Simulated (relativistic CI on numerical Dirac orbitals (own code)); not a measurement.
# One change at a time: Bk2+

Base calculation: Dirac-Coulomb-Breit CI, separate exchange-only KLI orbitals for each configuration, model QED (radiative potential, 1s self-energy scaled to tabulated hydrogen-like ionisation energies), valence Slater integrals scaled by 0.85, P86 correlation energy added to each configuration.

CI space (outside the closed core [Rn]): 5f⁹, 5f⁸7s, 5f⁷7s², 5f⁸8s. The list is cut by size and lacks configurations that can hold low levels.

Variants: (1) valence Slater integrals scaled by 0.75; (2) Slater integrals left unscaled; (3) configuration mixing switched off; (4) one mean potential for all configurations. Shifts of the energy above 5f⁹ ⁶H°15/2, in cm⁻¹, for the lowest level and the first level of each name with at least 55 % of one term (blank where a level changes its place among those of its configuration and J or its character, or is not in the variant):

```csv
Level,Base,Δ(1),Δ(2),Δ(3),Δ(4)
5f⁹ ⁶H°15/2,0.0,0.0,0.0,0.0,0.0
5f⁹ ⁶H°13/2,6401.4,+202.0,-235.3,+0.5,-1045.5
5f⁸7s ⁸F13/2,8931.6,+1562.5,-2446.3,-5.4,-9332.3
5f⁸7s ⁸F9/2,13525.9,+1070.4,-1974.1,-4.1,-9328.7
5f⁹ ⁶F°5/2,14548.7,-464.9,+718.4,+3.1,-1064.5
5f⁹ ⁶F°1/2,15228.1,-752.2,+1089.0,+1.8,-770.9
5f⁸7s ⁸F5/2,16858.7,+1312.2,-2207.3,-4.8,-9324.2
5f⁸7s ⁶F9/2,16986.9,+1237.3,-1824.4,+68.4,-9242.6
5f⁸7s ⁸F3/2,17804.6,+1292.8,-2219.7,-1.9,-9319.8
5f⁸7s ⁸F1/2,18587.7,+1483.8,-2351.1,-5.9,-9322.3
5f⁹ ⁴M°21/2,18721.6,-1457.3,+2276.3,-0.2,-49.6
5f⁸7s ⁶F5/2,19920.1,+902.1,-1519.5,+69.2,-9238.5
5f⁸7s ⁶F3/2,20986.9,+913.2,-1508.2,+66.4,-9240.1
5f⁸7s ⁶F1/2,21943.2,+988.9,-1618.4,+70.2,-9232.2
5f⁹ ⁴M°17/2,26505.0,-1392.1,+2197.7,+1.7,-1083.6
5f⁹ ⁴M°19/2,27388.1,-1451.4,+2323.5,+1.4,-1084.9
5f⁸7s ⁶L21/2,29204.7,-461.2,+686.3,-0.6,-9323.0
```

For a near-neutral ion this model can misplace configurations by up to about 10,000 cm⁻¹ (more where the count of f electrons changes) and terms by 10 to 25 % of their spread. Rates follow the energies as ν³ (E1, M1) or ν⁵ (E2), so they and the lifetimes can be off by large factors. The fine structure of a lone outer electron comes out too small, for d and f at times inverted, and misplaced configurations move strength between like terms.

Ionisation energy from the two ground configurations alone: base 20.82 eV; valence Slater integrals scaled by 0.75 21 eV; Slater integrals left unscaled 20.55 eV. The NIST ASD value (semi-empirical) is 21.6 eV. The gap of more than 2 % comes from missing correlation, or from a tabulated value that is itself an estimate.

LS names give the leading component of a level, which can be under half, so a name can repeat, a term be missing and a line seem to break the LS rules.

Timing: 5 timed runs behind this took 0.8 to 0.82 s of wall time each (median 0.8 s), on one thread (processor not recorded).
